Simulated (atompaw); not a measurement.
**Pseudopotential generation for Pt (Z = 78): PAW (atompaw), PBEsol, scalar-relativistic.**

Input for atompaw 4.2.0.5:

```
Pt 78
GGA-PBESOL scalarrelativistic loggrid 2001 logderivrange -10 5 376
6 6 5 4 0 0
6 1 0
5 2 8
0 0 0
c
c
c
c
v
v
c
c
c
v
v
c
c
v
c
2
2.10 1.75 1.85 2.05
n
n
y
-0.25
n
custom rrkj vanderbiltortho sinc
bessel
1.35
1.65
1.35
1.80
2.10
2.10
PWSCFOUT
UPFDX 0.0125d0 UPFXMIN -7.d0 UPFZMESH 78.d0
END
```

Command:

```bash
atompaw < Pt.input > Pt.log
```

Resulting log (summary file):

```
Completed calculations for Pt (AE)

 Exchange-correlation type: GGA, Perdew-Burke-Ernzerhof modified (PBEsol)

 Radial integration grid is logarithmic
 r0 =   8.7953405E-05 h =   6.8603656E-03   n =      2001 rmax =   8.0000000E+01

 Scalar relativistic calculation

 AEatom converged in  38 iterations
   nz     =  78.00
   delta  =       5.497237907315E-17

 All Electron Orbital energies:
  n  l      occupancy      energy
  1  0      2.0000000E+00 -5.7633325E+03
  2  0      2.0000000E+00 -1.0126549E+03
  3  0      2.0000000E+00 -2.3801111E+02
  4  0      2.0000000E+00 -5.1283674E+01
  5  0      2.0000000E+00 -7.6894064E+00
  6  0      2.0000000E+00 -4.8129981E-01
  2  1      6.0000000E+00 -8.7763585E+02
  3  1      6.0000000E+00 -1.9870139E+02
  4  1      6.0000000E+00 -3.8393573E+01
  5  1      6.0000000E+00 -4.3081491E+00
  6  1      0.0000000E+00 -8.1960964E-02
  3  2      1.0000000E+01 -1.5608833E+02
  4  2      1.0000000E+01 -2.2750061E+01
  5  2      8.0000000E+00 -5.9322579E-01
  4  3      1.4000000E+01 -5.3640956E+00

 Total energy
   Total                    :   -36816.65769667472341

 ---
 Completed calculations for Pt (SC)

 Exchange-correlation type: GGA, Perdew-Burke-Ernzerhof modified (PBEsol)

 Radial integration grid is logarithmic
 r0 =   8.7953405E-05 h =   6.8603656E-03   n =      2001 rmax =   8.0000000E+01

 Scalar relativistic calculation

 SCatom converged in   4 iterations
   nz     =  78.00
   delta  =       6.129060477801E-16

 Valence Electron Orbital energies:
  n  l      occupancy      energy
   5  0      2.0000000E+00 -7.6894064E+00
   6  0      2.0000000E+00 -4.8129981E-01
   5  1      6.0000000E+00 -4.3081491E+00
   6  1      0.0000000E+00 -8.1960964E-02
   5  2      8.0000000E+00 -5.9322579E-01

 Total energy
   Total                    :   -36816.65769671516318
   Valence                  :     -905.97537353188829

 PAW parameters:
       lmax =            2
         rc =    2.1085326464504650
        irc =         1471
   rc_shape =    1.7519928630350505
    rc_vloc =    1.8508398782703919
    rc_core =    2.0514557325972071
   Vloc: truncated form - Vps(r)=A.sin(qr)/r for r<rc
   Projector type: RRKJ pseudization + Vanderbilt ortho.
   Sinc^2 compensation charge shape zeroed at   1.7520E+00

 Number of basis functions     6
 No.   n  nodes  l      Energy         Cp coeff         Occ
  1    5    4    0   -0.7689406E+01 -0.1504313E+00  0.2000000E+01
  2    6    5    0   -0.4812998E+00 -0.2070583E+01  0.2000000E+01
  3    5    3    1   -0.4308149E+01 -0.5210143E+00  0.6000000E+01
  4    6    4    1   -0.8196096E-01 -0.4636619E+01  0.0000000E+00
  5    5    2    2   -0.5932258E+00 -0.1379191E+04  0.8000000E+01
  6  999    3    2   -0.2500000E+00 -0.1806109E+03  0.0000000E+00

 Eigenvalues of overlap operator (in the basis of projectors):
    1        6.13906085E-02
    2        8.21235596E-02
    3        2.99896522E-01
    4        1.23860523E+01
    5        4.44827018E+01
    6        1.60365108E+04

 Orbital leakage outside PAW augmentation regions
   orb  is_core?  %out_of_sphere
   1 0    T           0.00
   2 0    T           0.00
   3 0    T           0.00
   4 0    T           0.00
   5 0    F           0.27
   6 0    F          74.59
   2 1    T           0.00
   3 1    T           0.00
   4 1    T           0.00
   5 1    F           1.55
   6 1    F          94.73
   3 2    T           0.00
   4 2    T           0.00
   5 2    F          20.86
   4 3    T           0.02

 Summary of PAW energies
   Total valence energy     :   -905.97539920234863
   Smooth energy            :    147.23257459127785
   One center               :  -1053.20797379362648
   Smooth kinetic           :     85.45356376162340
   Vloc energy              :     66.14415809964076
   Smooth exch-corr         :    -29.51558964498497
   One-center xc            :   -668.24152779827216
```

The run took about 14 s on one core of a shared server CPU.
